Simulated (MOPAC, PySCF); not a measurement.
C6H6MoS6 with the pieces (SMILES) [S-]C=C[S-], neutral singlet in the gas phase. The multiplicity was assumed; other spin states weren't computed. In the def2 sets core potentials replace the inner electrons of Mo. The geometry has C3h symmetry (within 0.05 Å) and had no frequency check at the DFT level, so a distortion to lower symmetry isn't ruled out.

Cartesian coordinates (Å):
```xyz
19

Mo     0.0000     0.0001     0.0000
S      1.7819    -0.2436     1.5779
C      3.2292     0.0143     0.6838
C      3.2273     0.0139    -0.6927
S      1.7776    -0.2446    -1.5827
H      4.1645     0.1062     1.2612
H      4.1610     0.1055    -1.2727
S     -0.6761     1.6642     1.5805
C     -1.6255     2.7889     0.6894
C     -1.6275     2.7883    -0.6872
S     -0.6807     1.6628    -1.5800
H     -2.1714     3.5526     1.2685
H     -2.1752     3.5515    -1.2653
S     -1.0993    -1.4185     1.5823
C     -1.6009    -2.8025     0.6916
C     -1.6026    -2.8031    -0.6849
S     -1.1034    -1.4199    -1.5782
H     -1.9879    -3.6574     1.2712
H     -1.9912    -3.6586    -1.2627
```
Charge 0, spin multiplicity 1.

All levels are single points at this geometry (PBE-D3(BJ)/def2-SVP); Pople sets use spherical d functions. Orbital energies aren't observables, and empty levels follow the basis.

B3LYP-D3(BJ)/def2-SVPD in PySCF gives gap (eV) = 2.48.

Task: Estimate the gap (eV) from each of these levels: PBE-D3(BJ)/def2-SVPD in PySCF; TPSSh-D3(BJ)/def2-SVPD in PySCF; B3LYP/6-31G* (LANL2DZ on Mo) in PySCF; PBE/6-31G* (LANL2DZ on Mo) in PySCF; HF/6-31G* (LANL2DZ on Mo) in PySCF; AM1 in MOPAC; PM6 in MOPAC; PM7 in MOPAC.

Result: 
```json
[
 {"level": "PBE-D3(BJ)/def2-SVPD in PySCF", "gap (eV)": "1.40"},
 {"level": "TPSSh-D3(BJ)/def2-SVPD in PySCF", "gap (eV)": "1.97"},
 {"level": "B3LYP/6-31G* (LANL2DZ on Mo) in PySCF", "gap (eV)": "2.57"},
 {"level": "PBE/6-31G* (LANL2DZ on Mo) in PySCF", "gap (eV)": "1.47"},
 {"level": "HF/6-31G* (LANL2DZ on Mo) in PySCF", "gap (eV)": "6.05"},
 {"level": "AM1 in MOPAC", "gap (eV)": "5.67"},
 {"level": "PM6 in MOPAC", "gap (eV)": "5.34"},
 {"level": "PM7 in MOPAC", "gap (eV)": "5.20"}
]
```
